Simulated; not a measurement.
All-electron atom: Fm+ in [Rn] 5f12 7s1.

Calculated with a radial shooting solver on a logarithmic mesh with Libxc functionals: scalar-relativistic Kohn-Sham, r2SCAN, spin-unpolarised, spherical densities, finite nucleus; meta-GGA in the generalised Kohn-Sham scheme; Fermi nuclear charge, rms radius 5.89 fm (estimated from 0.836 A^(1/3) + 0.57 fm).

Energy parts (hartree):
total: -34696.6376
kinetic: 42396.0613
electron-nucleus: -89283.7976
Hartree: 12741.4720
exchange-correlation: -550.3733

Orbitals (lengths in bohr, moments of r in powers of bohr; <r^-3> diverges for s and p1/2):
orbital,occ.,eigenvalue (hartree),<r^2>,<r^4>,<r^-3>
1s,2,-5244.782,0.0002050,1.240e-07,-
2s,2,-1015.120,0.003025,0.00001624,-
2p,6,-815.9173,0.002845,0.00001626,68370
3s,2,-263.7205,0.01941,0.0005700,-
3p,6,-209.3112,0.02160,0.0007309,17180
3d,10,-167.9356,0.01816,0.0005732,1749
4s,2,-70.80622,0.08797,0.01103,-
4p,6,-53.04962,0.1051,0.01603,4723
4d,10,-37.20263,0.1138,0.01974,446.1
4f,14,-21.20148,0.1078,0.02013,102.6
5s,2,-16.46073,0.3615,0.1822,-
5p,6,-10.80334,0.4658,0.3084,1201
5d,10,-5.36926,0.6286,0.5954,95.89
5f,12,-0.43732,1.545,5.728,11.41
6s,2,-2.50118,1.771,4.551,-
6p,6,-1.19983,2.894,12.86,176.2
7s,1,-0.34366,14.25,305.5,-

The highest occupied level is 7s at -9.352 eV. The density falls to 0.001 e/bohr^3 at r = 4.38 bohr. Summed over all electrons, <r^2> = 67.33 bohr^2, which gives a Langevin (diamagnetic) susceptibility term of -53.3 x 10^-6 cm^3/mol.

Cost: the calculation behind this took 0.16 s on one thread (processor not recorded).
